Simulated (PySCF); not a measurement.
# How methods differ on the ionisation energy of Db(77+)

Db(77+) [Ar] 3d10 (1S) → Db(78+) [Ar] 3d9 (2D), as a difference of total energies. Computed with PySCF 2.14 in an even-tempered Gaussian basis (16 s from 27 bohr⁻², ratio 2.5; 13 p from 36 bohr⁻², ratio 2.5; 7 d from 36 bohr⁻², ratio 2.5; 4 f from 140 bohr⁻², ratio 2.7; 3 g from 210 bohr⁻², ratio 2.7), with the spin-free X2C one-electron Hamiltonian (Gaussian nucleus). Correlated levels: outer shells: [Ne] frozen; virtual orbitals above 40 to 60 times the deepest correlated orbital energy dropped. The calculations carry no spin-orbit coupling.

```
                method  ionisation energy (eV)
                   UHF                 10572.8
                   LDA                 10566.1
                   PBE                 10565.5
                  PBE0                 10568.0
                r2SCAN                 10569.2
                 TPSSh                 10564.9
                B2PLYP                 10570.2
    MP2 (outer shells)                 10574.5
SCS-MP2 (outer shells)                 10574.2
```

A first-order spin-orbit estimate (lowest level to lowest level, LS coupling) adds -139.7 eV.

Breit and QED terms and the two-electron picture change are absent.

For comparison: 10420 ± 120 eV (theoretical estimate listed by NIST; NIST Atomic Spectra Database, ionization energies).
